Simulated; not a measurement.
The arsenic ion As2+, configuration [Ar] 3d10 4s1.75 4p1 5p0.25 (fractional occupations, a model configuration). Method: scalar-relativistic Kohn-Sham, SCAN, spin-unpolarised, spherical densities, finite nucleus; meta-GGA in the generalised Kohn-Sham scheme; Fermi nuclear charge, rms radius 4.0968 fm; computed with a radial shooting solver on a logarithmic mesh with Libxc functionals.

Normalised radial functions P(r) = r R(r), r in bohr:

```
   r/bohr * 3d (the largest magnitude, 1.21, reaches the edge; | marks zero)
  0.00318 *
 0.004276 *
 0.005749 *
 0.007729 *
  0.01039 *
  0.01397 *
  0.01878 *
  0.02526 *
  0.03395 |*
  0.04565 |*
  0.06138 |  *
  0.08186 |     *
   0.1101 |          *
    0.148 |                 *
   0.1989 |                            *
   0.2675 |                                        *
   0.3596 |                                                  *
   0.4835 |                                                      *
     0.65 |                                                 *
    0.874 |                                     *
    1.175 |                       *
     1.58 |           *
    2.124 |    *
    2.833 |*
    3.809 *
    5.121 *
    6.885 *
    9.256 *
    12.44 *
    16.73 *
```

3d: eigenvalue -64.998 eV, 0 radial nodes, <r> = 0.674 bohr, 90 % of the charge inside 1.13 bohr.

Time and hardware: the calculation behind this took 0.14 s of wall time on one thread (processor not recorded).
